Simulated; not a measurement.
Cf10+, configuration [Xe] 4f14 5d9 5f4 6s2 6p5 (not the ground configuration).

Method: scalar-relativistic Kohn-Sham, PBE, spin-polarised, spherical densities, finite nucleus; open shells are filled with parallel spins first (spin-orbit coupling, left out, can overturn this in heavy ions); Fermi nuclear charge, rms radius 5.84 fm (estimated from 0.836 A^(1/3) + 0.57 fm); computed with a radial shooting solver on a logarithmic mesh with Libxc functionals.

Energy parts (eV):
total: -894763.45
kinetic: 1081808.40
electron-nucleus: -2276454.61
Hartree: 314103.08
exchange-correlation: -14220.31

Orbitals (lengths in bohr, moments of r in powers of bohr; r(max) is where P^2 peaks; r(90%) holds 90 % of the orbital's charge):
orbital,occ.,eigenvalue (eV),r(90%),r(max),<r>,<1/r>
1s up,1,-135668.4,0.0231,0.007212,0.01240,138.0
1s down,1,-135668.3,0.0231,0.007212,0.01240,138.0
2s up,1,-26151.79,0.0815,0.04370,0.05199,32.58
2s down,1,-26151.46,0.0815,0.04370,0.05199,32.58
2p up,3,-21252.00,0.0809,0.03806,0.04936,26.21
2p down,3,-21251.68,0.0809,0.03806,0.04936,26.21
3s up,1,-6872.588,0.198,0.1242,0.1343,11.94
3s down,1,-6871.649,0.198,0.1242,0.1343,11.94
3p up,3,-5531.917,0.210,0.1286,0.1400,10.17
3p down,3,-5530.918,0.210,0.1286,0.1400,10.17
3d up,5,-4478.009,0.198,0.1055,0.1278,9.355
3d down,5,-4477.108,0.198,0.1055,0.1278,9.356
4s up,1,-1947.836,0.413,0.2756,0.2888,5.233
4s down,1,-1947.042,0.413,0.2757,0.2888,5.231
4p up,3,-1510.522,0.452,0.2976,0.3138,4.524
4p down,3,-1509.830,0.452,0.2977,0.3138,4.524
4d up,5,-1109.148,0.479,0.3001,0.3244,4.084
4d down,5,-1108.356,0.478,0.3001,0.3243,4.084
4f up,7,-698.5895,0.484,0.2573,0.3150,3.748
4f down,7,-697.5006,0.483,0.2574,0.3148,3.749
5s up,1,-581.2544,0.824,0.5624,0.5859,2.423
5s down,1,-577.6531,0.822,0.5615,0.5846,2.431
5p up,3,-440.1822,0.931,0.6265,0.6584,2.082
5p down,3,-435.8512,0.930,0.6253,0.6570,2.089
5d up,5,-300.9459,1.08,0.6948,0.7475,1.779
5d down,4,-296.1735,1.07,0.6931,0.7465,1.784
5f up,4,-167.6871,1.37,0.8074,0.9219,1.394
5f down,0,-162.9141,1.38,0.8060,0.9260,1.391
6s up,1,-209.0107,1.62,1.119,1.164,1.158
6s down,1,-205.0116,1.63,1.122,1.171,1.149
6p up,3,-165.5323,1.87,1.284,1.341,0.9851
6p down,2,-162.2840,1.89,1.291,1.352,0.9741

The highest occupied level is 6p down at -162.28 eV. The configuration is held as typed, so some empty levels lie below it. The spin density at the nucleus is -44.6 e/bohr^3 (1s -4.9, 2s -10.6, 3s -22.1, 4s 31.9, 5s -106.4, 6s 67.5). The electron density at the nucleus is 1.149e+07 e/bohr^3 (large components only). Spin moment in Bohr magnetons: 6. Summed over all electrons, <r^2> = 30.38 bohr^2, which gives a Langevin (diamagnetic) susceptibility term of -24.1 x 10^-6 cm^3/mol. The density falls to 0.001 e/bohr^3 at r = 2.67 bohr.

Time and hardware: the run behind this needed 0.41 s on one thread (processor not recorded).
